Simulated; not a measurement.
Born–Oppenheimer molecular dynamics of BrH5Sn (7 atoms, charge 0, multiplicity 1). It starts at the highest image of a converged band. Of that band: Neighbouring images differ by up to 1.4 eV, so the band resolves the path poorly. A vibrational analysis at the climbing image gives one clearly imaginary mode, 924i cm⁻¹: a first-order saddle point.

Method: RHF/def2-SVP.

```yaml
ensemble: NVE (velocity Verlet)
time_step: 0.5 fs
steps_asked: 200
starting_velocities_drawn_for: 300 K
seed: 3704
```

First frame:

```xyz
7
Properties=species:S:1:pos:R:3
Sn -0.103 0.000 -0.156
H -0.094 0.000 1.812
H 1.609 0.000 -0.050
H -0.670 1.478 -0.723
H -0.670 -1.478 -0.723
Br -2.852 0.000 1.424
H -0.972 0.000 1.825
```

**Question.** What does the run give?

**Answer.** The run went to its last step.

| Item | Value |
| --- | --- |
| steps done | 200 |
| time covered | 100 fs |
| mean temperature over the second half | 2094 K |
| spread of the potential energy over the second half | 30.7 meV per atom |
| mean potential energy of the second half above the start | -165.8 meV per atom |

The conserved energy stayed within 0.9 meV per atom of its start (net change 0.21 meV per atom), so the integration is sound. The kinetic energy rose, since the run started high on the potential surface and went downhill. It ends in pieces (BrH + H4Sn), so much of that is their flight and rotation, not heat. A run of 0.1 ps of so small a system gives no equilibrium averages. The orbitals stay closed-shell, which can raise the energy where a bond breaks towards radicals; this wasn't checked here.

**Question.** What happens to the structure?

**Answer.** Between its relaxed ends the band would form Sn1–Br6, H2–H7 and break Sn1–H2, Br6–H7. These pairs go: Sn1–Br6 3.17 → 4.15 Å, H2–H7 0.88 → 5.39 Å, Sn1–H2 1.97 → 1.84 Å, Br6–H7 1.92 → 1.62 Å. In the last frame they stand as before the step (other bonds may differ from the relaxed reactants and products). It ends as BrH + H4Sn. Pairs count as bonded within 1.25 times the sum of covalent radii (0.12 Å more for H–H). This is one draw of velocities; another would differ in detail.

**Question.** How do temperature and energy run in time?

**Answer.** 
```json
{"time (fs)": "0", "T (K)": "300", "potential energy less start (eV)": "0.000", "conserved less start (meV/atom)": "0.00"}
{"time (fs)": "3", "T (K)": "171", "potential energy less start (eV)": "0.084", "conserved less start (meV/atom)": "0.13"}
{"time (fs)": "6", "T (K)": "155", "potential energy less start (eV)": "0.095", "conserved less start (meV/atom)": "0.13"}
{"time (fs)": "9", "T (K)": "259", "potential energy less start (eV)": "0.027", "conserved less start (meV/atom)": "0.08"}
{"time (fs)": "12", "T (K)": "304", "potential energy less start (eV)": "-0.001", "conserved less start (meV/atom)": "0.17"}
{"time (fs)": "15", "T (K)": "742", "potential energy less start (eV)": "-0.285", "conserved less start (meV/atom)": "0.11"}
{"time (fs)": "18", "T (K)": "755", "potential energy less start (eV)": "-0.295", "conserved less start (meV/atom)": "-0.23"}
{"time (fs)": "21", "T (K)": "1357", "potential energy less start (eV)": "-0.689", "conserved less start (meV/atom)": "-0.82"}
{"time (fs)": "24", "T (K)": "1169", "potential energy less start (eV)": "-0.561", "conserved less start (meV/atom)": "0.11"}
{"time (fs)": "27", "T (K)": "1357", "potential energy less start (eV)": "-0.682", "conserved less start (meV/atom)": "0.13"}
{"time (fs)": "30", "T (K)": "1794", "potential energy less start (eV)": "-0.970", "conserved less start (meV/atom)": "-0.68"}
{"time (fs)": "33", "T (K)": "1933", "potential energy less start (eV)": "-1.059", "conserved less start (meV/atom)": "-0.52"}
{"time (fs)": "36", "T (K)": "1773", "potential energy less start (eV)": "-0.952", "conserved less start (meV/atom)": "-0.06"}
{"time (fs)": "39", "T (K)": "1296", "potential energy less start (eV)": "-0.641", "conserved less start (meV/atom)": "0.35"}
{"time (fs)": "42", "T (K)": "2372", "potential energy less start (eV)": "-1.345", "conserved less start (meV/atom)": "-0.87"}
{"time (fs)": "45", "T (K)": "1776", "potential energy less start (eV)": "-0.952", "conserved less start (meV/atom)": "0.32"}
{"time (fs)": "48", "T (K)": "1952", "potential energy less start (eV)": "-1.068", "conserved less start (meV/atom)": "-0.10"}
{"time (fs)": "51", "T (K)": "1585", "potential energy less start (eV)": "-0.829", "conserved less start (meV/atom)": "0.18"}
{"time (fs)": "54", "T (K)": "2288", "potential energy less start (eV)": "-1.288", "conserved less start (meV/atom)": "-0.42"}
{"time (fs)": "57", "T (K)": "1878", "potential energy less start (eV)": "-1.015", "conserved less start (meV/atom)": "0.74"}
{"time (fs)": "60", "T (K)": "2461", "potential energy less start (eV)": "-1.400", "conserved less start (meV/atom)": "-0.54"}
{"time (fs)": "63", "T (K)": "1417", "potential energy less start (eV)": "-0.720", "conserved less start (meV/atom)": "0.34"}
{"time (fs)": "66", "T (K)": "2133", "potential energy less start (eV)": "-1.186", "conserved less start (meV/atom)": "-0.11"}
{"time (fs)": "69", "T (K)": "2210", "potential energy less start (eV)": "-1.234", "conserved less start (meV/atom)": "0.08"}
{"time (fs)": "72", "T (K)": "2391", "potential energy less start (eV)": "-1.356", "conserved less start (meV/atom)": "-0.63"}
{"time (fs)": "75", "T (K)": "1788", "potential energy less start (eV)": "-0.961", "conserved less start (meV/atom)": "0.11"}
{"time (fs)": "78", "T (K)": "1953", "potential energy less start (eV)": "-1.068", "conserved less start (meV/atom)": "0.08"}
{"time (fs)": "81", "T (K)": "2184", "potential energy less start (eV)": "-1.221", "conserved less start (meV/atom)": "-0.45"}
{"time (fs)": "84", "T (K)": "2469", "potential energy less start (eV)": "-1.407", "conserved less start (meV/atom)": "-0.69"}
{"time (fs)": "87", "T (K)": "2018", "potential energy less start (eV)": "-1.110", "conserved less start (meV/atom)": "0.05"}
{"time (fs)": "90", "T (K)": "1805", "potential energy less start (eV)": "-0.971", "conserved less start (meV/atom)": "0.27"}
{"time (fs)": "93", "T (K)": "2724", "potential energy less start (eV)": "-1.573", "conserved less start (meV/atom)": "-0.89"}
{"time (fs)": "96", "T (K)": "2157", "potential energy less start (eV)": "-1.200", "conserved less start (meV/atom)": "-0.01"}
{"time (fs)": "99", "T (K)": "2103", "potential energy less start (eV)": "-1.165", "conserved less start (meV/atom)": "0.00"}
```

Time of the run: 6.8 min on 1 thread of Arm Neoverse V1, on a shared host, peak memory 0.17 GiB.
